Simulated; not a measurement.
Q: These are the eigenvalues of the occupied orbitals of an atom or ion with whole-number occupations (eV). Method: Dirac Kohn-Sham, PBE, spin-unpolarised, spherical densities, finite nucleus; Fermi nuclear charge, rms radius of each element as measured or else 0.836 A^(1/3) + 0.57 fm; computed with a radial shooting solver on a logarithmic mesh with Libxc functionals.

1s1/2: -142167.4
2s1/2: -27456.37
2p1/2: -26596.39
2p3/2: -20750.28
3s1/2: -7131.710
3p1/2: -6728.683
3p3/2: -5352.531
3d3/2: -4717.043
3d5/2: -4452.605
4s1/2: -1922.928
4p1/2: -1734.578
4p3/2: -1361.010
4d3/2: -1063.292
4d5/2: -996.9599
4f5/2: -604.6671
4f7/2: -586.2432
5s1/2: -464.2728
5p1/2: -386.2703
5p3/2: -289.4990
5d3/2: -175.1284
5d5/2: -160.7819
6s1/2: -88.7226
6p1/2: -65.1002
6p3/2: -49.4223
5f5/2: -35.7018
5f7/2: -33.6157

Which element is it, and in what charge state? The configuration may be excited. Open shells, if any, are shared by 2j + 1.

A: Z = 100, fermium, charge +3: Fm3+ in [Rn] 5f11. The list shows which subshells hold electrons but not how many an open one holds; the 1s level, -5224.6 hartree, gives Z - s = 102.2 by -(Z - s)^2/2, which with screening and relativity narrows Z to a few neighbours, and the depths of the outer levels then fix element, charge and occupations together.

The run behind this took 0.21 s of wall time on one thread (processor not recorded).
